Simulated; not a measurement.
The same group exchange along the group F, Cl, Br, I.

Program: an electronic-structure code. Geometries: PBE0-D4/def2-TZVP. ΔE: electronic, gas phase. CCSD(T)/CBS adds triple-zeta CCSD(T) − MP2 to the extrapolated MP2 energy (def2 sets, frozen cores). This one scheme is used for every species. Functionals use def2-TZVPP. B3LYP here is the variant with VWN-RPA as its local correlation; programs differ in this. def2 core potentials past Kr. For Br, I outer-core shells are correlated without core-valence functions, which leaves a few kJ/mol of doubt a bond. Scalar relativity is left out up to krypton. Close contacts that the SMILES don't draw, and that count in the energies: H···Al 1.90 Å in `C[Si]1([SiH3])[BH][AlH]1`.

```tsv
reaction	CCSD(T)/CBS(def2) (kcal/mol)
`F[SiH2][SiH3]` + `C[SiH]1[BH][AlH]1` → `C[Si]1([SiH3])[BH][AlH]1` + `F[SiH3]`	-14.5
`[SiH3][SiH2]Cl` + `C[SiH]1[BH][AlH]1` → `C[Si]1([SiH3])[BH][AlH]1` + `[SiH3]Cl`	-12.8
`[SiH3][SiH2]Br` + `C[SiH]1[BH][AlH]1` → `C[Si]1([SiH3])[BH][AlH]1` + `[SiH3]Br`	?
`[SiH3][SiH2]I` + `C[SiH]1[BH][AlH]1` → `C[Si]1([SiH3])[BH][AlH]1` + `[SiH3]I`	-11.1
```

Task: Fill in the missing values. (Best estimate.)

Result: Computed: `[SiH3][SiH2]Br` + `C[SiH]1[BH][AlH]1` → `C[Si]1([SiH3])[BH][AlH]1` + `[SiH3]Br`: -12.1 kcal/mol.

Largest T1 diagnostic: 0.016, for `C[Si]1([SiH3])[BH][AlH]1`.

Wall-clock times of runs on species here (5 to 13 atoms): PBE0-D4/def2-TZVPP single point (10 runs), 0.55 to 5.5 s each; PBE0-D4/def2-TZVP vibrational analysis (10 runs), 7.5 s to 3 min each. They ran on 2 to 4 threads of Arm Neoverse V1 (where recorded). Some hosts were shared, so the times are rough. The program was a development build.
